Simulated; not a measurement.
```yaml
crystal:
  periodic: [false, false, false]
  atoms:
    - {symbol: C, position_ang: [-1.062196, -1.100277, -0.722861]}
    - {symbol: O, position_ang: [-0.448068, -0.767849, 0.501498]}
    - {symbol: B, position_ang: [0.406519, 0.270617, 0.629747]}
    - {symbol: O, position_ang: [0.925157, 0.476951, 1.869787]}
    - {symbol: S, position_ang: [0.794616, 1.301624, -0.846538]}
    - {symbol: H, position_ang: [-0.317905, -1.350058, -1.485392]}
    - {symbol: H, position_ang: [-1.684870, -0.278633, -1.090204]}
    - {symbol: H, position_ang: [-1.694276, -1.970762, -0.549303]}
    - {symbol: H, position_ang: [1.527516, 1.217544, 1.934058]}
    - {symbol: H, position_ang: [1.636707, 2.149741, -0.237890]}
basis:
  gaussian: {orbitals: STO-3G}
total_charge: 1
magnetization: {spin_polarized: true, initial_magnetization: 1}
hamiltonian: {xc: {name: HF}}
correlation: {method: mp2, frozen_orbitals: {C: 0}}
output: {forces: true}
```

```sh
$ dft run in.yaml --threads 4 --pin off --events-out ev --progress --plain --max-ram 10444MiB
```

How does the program answer? (An estimate is asked.)

The program gave: The program refused the input.
```
Functional definition: HF
Error: "frozen_orbitals" has no count for O
```
